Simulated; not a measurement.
Geometry (Å), basis def2-QZVPP:
```xyz
2

Sn     0.00000     0.00000    -0.27417
O      0.00000     0.00000     1.71358
```

Output of a run of the program:

```
WARN dft: RAYON_NUM_THREADS=1 ignored (pool sized by the plan → 1); use --threads N
Functional definition: PBE0
integrals: 0.03 GiB planned
635 factors; their error is unknown
mean field: 0.51 GiB planned
mean field evaluation 1: about -7827.7083 eV, gradient 9.6e1 eV
mean field evaluation 2: about -7546.7473 eV, gradient 1.8e2 eV
mean field evaluation 4: about -7866.0601 eV, gradient 1.8e1 eV
mean field evaluation 8: about -7867.0916 eV, gradient 2.9e-1 eV
mean field evaluation 16: about -7867.1649 eV, gradient 1.7e-3 eV
mean field evaluation 32: about -7867.7187 eV, gradient 1.2e-1 eV
mean field -7867.71779249 eV, -289.1332959435 hartree, gradient 7.8e-6 eV, S^2 0.757309; 4 other end points of the search recorded, 0 dependent functions left out
reference -7867.71781569 eV, -289.1332967960 hartree; 15, 14 occupied and 124, 125 virtual orbitals, 635 factors
Total energy: -7867.71781569 eV, -289.1332967960 hartree
```

### Question
Write an input that produces this run.

### Answer
This is not unique; one that fits is 
```yaml
crystal:
  periodic: [false, false, false]
  atoms:
    - {symbol: Sn, position_ang: [-0.00000000, -0.00000000, -0.27417323]}
    - {symbol: O, position_ang: [0.00000000, 0.00000000, 1.71358267]}
basis:
  gaussian:
    orbitals: def2-QZVPP.json
hamiltonian:
  xc: {name: PBE0}
total_charge: 1
magnetization: {spin_polarized: true, initial_magnetization: 1}
``` A basis named .json is the Basis Set Exchange file of that set.

Keys are those of the program.
